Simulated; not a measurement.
Values are calculated unless marked as measured or tabulated.
Sg8+, configuration [Rn] 5f12. Level of theory: Dirac Kohn-Sham, BLYP, spin-unpolarised, spherical densities, point nucleus; open shells fill j = l - 1/2 first (a radial shooting solver on a logarithmic mesh with Libxc functionals).

Unscreened Slater integrals over Kohn-Sham orbitals (hartree). Large and small components are both included. Empty in this configuration: 6d3/2.

\begin{tabular}{lr}
integral & value \\ \hline
F0(6p3/2,6p3/2) & 0.68514 \\
F2(6p3/2,6p3/2) & 0.37928 \\
F0(6p3/2,5f7/2) & 0.79603 \\
F2(6p3/2,5f7/2) & 0.32809 \\
G2(6p3/2,5f7/2) & 0.16153 \\
G4(6p3/2,5f7/2) & 0.12918 \\
F0(6p3/2,5f5/2) & 0.79973 \\
F2(6p3/2,5f5/2) & 0.32366 \\
G2(6p3/2,5f5/2) & 0.15288 \\
G4(6p3/2,5f5/2) & 0.12337 \\
F0(6p3/2,6p1/2) & 0.73344 \\
G2(6p3/2,6p1/2) & 0.35977 \\
F0(6p3/2,6d3/2) & 0.62015 \\
F2(6p3/2,6d3/2) & 0.33111 \\
G1(6p3/2,6d3/2) & 0.40260 \\
G3(6p3/2,6d3/2) & 0.25678 \\
F0(5f7/2,5f7/2) & 1.0899 \\
F2(5f7/2,5f7/2) & 0.55554 \\
F4(5f7/2,5f7/2) & 0.36943 \\
F6(5f7/2,5f7/2) & 0.27401 \\
F0(5f7/2,5f5/2) & 1.1015 \\
F2(5f7/2,5f5/2) & 0.56108 \\
F4(5f7/2,5f5/2) & 0.37312 \\
G2(5f7/2,5f5/2) & 0.55972 \\
G4(5f7/2,5f5/2) & 0.37236 \\
G6(5f7/2,5f5/2) & 0.27624 \\
F0(5f7/2,6p1/2) & 0.89614 \\
G4(5f7/2,6p1/2) & 0.20152 \\
F0(5f7/2,6d3/2) & 0.69080 \\
F2(5f7/2,6d3/2) & 0.24368 \\
G3(5f7/2,6d3/2) & 0.088765 \\
G5(5f7/2,6d3/2) & 0.071166 \\
F0(5f5/2,5f5/2) & 1.1136 \\
F2(5f5/2,5f5/2) & 0.56726 \\
F4(5f5/2,5f5/2) & 0.37738 \\
F0(5f5/2,6p1/2) & 0.90160 \\
G2(5f5/2,6p1/2) & 0.25619 \\
F0(5f5/2,6d3/2) & 0.69321 \\
F2(5f5/2,6d3/2) & 0.23932 \\
G1(5f5/2,6d3/2) & 0.094451 \\
G3(5f5/2,6d3/2) & 0.084172 \\
F0(6p1/2,6p1/2) & 0.80134 \\
F0(6p1/2,6d3/2) & 0.65123 \\
G1(6p1/2,6d3/2) & 0.31197 \\
F0(6d3/2,6d3/2) & 0.57417 \\
F2(6d3/2,6d3/2) & 0.31598 \\
\end{tabular}

Run time: the calculation behind this needed 0.21 s (wall time) on one thread (processor not recorded).
